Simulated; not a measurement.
Two members of one family (Series AlX3), computed with an electronic-structure code in the gas phase. The two geometries come from different levels. Binding counts from free atoms in the multiplicity of their measured ground term, without zero-point energy. The structures are stationary points that may keep the symmetry of their start.

First: Al(NH2)3 (singlet, charge 0, r2SCAN-D4/def2-SVP geometry).

```tsv
atom	x (Å)	y (Å)	z (Å)
Al1	-0.0003	0.0013	0.0017
N2	-1.2932	-1.0773	0.5762
H3	-1.2483	-2.0906	0.5892
H4	-2.1914	-0.7784	0.9404
N5	-0.0379	1.7326	0.4038
H6	0.5181	2.4517	-0.0473
H7	-0.6172	2.1595	1.1194
N8	1.3305	-0.6555	-0.9786
H9	1.3298	-1.5579	-1.4400
H10	2.2100	-0.1854	-1.1649
```

| level | HOMO (eV) | LUMO (eV) | gap (eV) | binding per atom (eV) |
| --- | --- | --- | --- | --- |
| PBE-D4/def2-SVP | -4.84 | -0.10 | 4.74 | 3.60 |
| PBE-D4/def2-TZVP | -5.28 | -0.53 | 4.75 | 3.63 |
| r2SCAN-D4/def2-TZVP | -5.58 | 0.04 | 5.63 | 3.55 |
| PBE0-D4/def2-TZVP | -6.72 | 0.27 | 6.99 | 3.54 |
| LC-ωPBE/def2-TZVP | -9.63 | 2.37 | 11.99 | 3.56 |

Second: Al(NCO)3 (singlet, charge 0, PBE0-D4/def2-SVP geometry).

Cartesian coordinates in Å:
```
Al 0.000 0.001 -0.002
N -0.508 -1.644 -0.341
C -0.857 -2.771 -0.572
O -1.196 -3.863 -0.795
N 1.602 0.309 0.644
C 2.700 0.514 1.089
O 3.765 0.711 1.518
N -1.094 1.339 -0.309
C -1.843 2.257 -0.516
O -2.569 3.146 -0.717
```

Question: What does the change do? Estimate second minus first.

Answer: 
```csv
level,Δ HOMO (eV),Δ LUMO (eV),Δ gap (eV),Δ binding per atom (eV)
PBE-D4/def2-SVP,-2.39,-2.11,0.28,2.44
PBE-D4/def2-TZVP,-2.15,-1.83,0.32,2.31
r2SCAN-D4/def2-TZVP,-2.16,-2.09,0.07,2.09
PBE0-D4/def2-TZVP,-2.13,-1.85,0.28,2.09
LC-ωPBE/def2-TZVP,-1.89,-1.87,0.02,2.06
```

Time and hardware: 20 timed runs behind this (inputs of 10 atoms) needed 0.9 to 29 s of wall time each (median 6.3 s), on 2 to 4 threads of AMD EPYC 7R43 or Arm Neoverse V2. Among them: PBE-D4/def2-SVP single point (2 runs), 0.9 to 4.4 s each on 2 to 4 threads; LC-wPBE/def2-TZVP single point (3 runs), 2 to 22 s each on 2 to 4 threads; PBE0-D4/def2-TZVP single point (6 runs), 2.1 to 29 s each on 2 to 4 threads; r2SCAN-D4/def2-SVP relaxation, 27 s on 2 threads. This isn't a like-for-like benchmark. The hosts were shared, and the program was a development build.
